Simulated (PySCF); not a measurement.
Species: C5H6Se.
SMILES with atom numbers: `[CH:1]#[C:2][CH2:3][Se:4][CH:5]=[CH2:6]` (hydrogens: H7 on C1; H8, H9 on C3; H10 on C5; H11, H12 on C6)

Jobs on this species (12 atoms, 70 electrons) with PySCF (density fitting). Hardware of each: Intel Xeon Platinum 8175M at 2.50 GHz, one thread (shared host). The host was shared with other jobs, so the times are rough. Peak memory is the resident size of the whole Python process, interpreter and libraries included.

Question: Rank these jobs by wall time, shortest first.
A. KT3/def2-TZVP, energy threshold 1e-08 Eh; shieldings; 239 basis functions
B. PBE0/cc-pVDZ; shieldings, charges and field gradients; 127 basis functions
C. PBE0/def2-SVPD; 6 singlets by full TDDFT, 2 Tamm–Dancoff triplets, polarisability, density and orbital grids written; 189 basis functions

Answer: B (26 s), C (47 s), A (83 s).

All jobs:

```csv
level and settings,work,basis functions,SCF cycles,wall time,peak memory
PBE0/cc-pVDZ,"shieldings, charges and field gradients",127,12,26 s,0.75 GiB
"PBE0/pcSseg-1, IEF-PCM cyclohexane","shieldings, charges and field gradients",156,12,30 s,0.94 GiB
PBE0/pcSseg-1,"shieldings, charges and field gradients",156,13,31 s,0.86 GiB
"PBE0/def2-SVPD, IEF-PCM chloroform, damping 0.3 at the start, DIIS from the seventh cycle","1 singlet by full TDDFT, 5 Tamm–Dancoff triplets, polarisability",189,13,39 s,1.0 GiB
PBE0/pcSseg-1,"shieldings, charges and field gradients, density and orbital grids written",156,13,45 s,0.78 GiB
PBE0/def2-SVPD,"6 singlets by full TDDFT, 2 Tamm–Dancoff triplets, polarisability, density and orbital grids written",189,12,47 s,0.89 GiB
"KT3/def2-TZVP, energy threshold 1e-08 Eh",shieldings,239,11,83 s,0.78 GiB
```

What do all jobs in the table cost together?

About 5.0 min; the longest takes about 28 % of that, and about 3.2 times as long as the shortest.
